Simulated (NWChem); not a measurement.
Molecule: Al2H2F4; SMILES of its parts [F][AlH][F].[F][AlH][F]

```xyz
8

Al     0.0000     1.2783     0.0000
Al     0.0000    -1.2783     0.0000
H      0.0000     0.0000     1.1739
F      1.4439     2.0686     0.0000
F     -1.4439     2.0686     0.0000
H      0.0000     0.0000    -1.1739
F      1.4439    -2.0686     0.0000
F     -1.4439    -2.0686     0.0000
```
Atoms are numbered in this order, from 1.

Results from NWChem. Medium grid unless said otherwise, to which SCAN and Minnesota functionals are sensitive. Structure relaxed at the B3LYP/6-31G* (spherical d) level. Hybrids' shares of exact exchange are those that their runs print; pure functionals count as 0. The functionals differ in more than this share.

| row | share of exact exchange | highest occupied level (eV) |
|---|---|---|
| PBE/def2-SVP | 0.00 | -8.89 |
| HCTH/407/def2-SVP | 0.00 | -9.14 |
| B3LYP/def2-SVP | 0.20 | withheld |
| MN15/def2-SVP | 0.44 | -11.18 |
| M06-2X/def2-SVP | 0.54 | -11.91 |
| Hartree-Fock/def2-SVP | 1.00 | -14.31 |

**Question.** Fit a straight line of the last column on the one before it, predict the withheld value, and compare with the run.

**Answer.** 
1. Means of the 5 shown rows: x = 0.396, y = -11.086. Slope Σ(x − x̄)(y − ȳ)/Σ(x − x̄)² = -3.710/0.7011 = -5.292; intercept -8.990.
2. The shown rows scatter about the line by 0.106 (root mean square); the largest residual is -0.15, at HCTH/407/def2-SVP.
3. At x = 0.20 (B3LYP/def2-SVP; inside the shown range) the line gives -10.05.
4. The run gives -10.28, -0.23 from the line, 2.2 times the scatter.
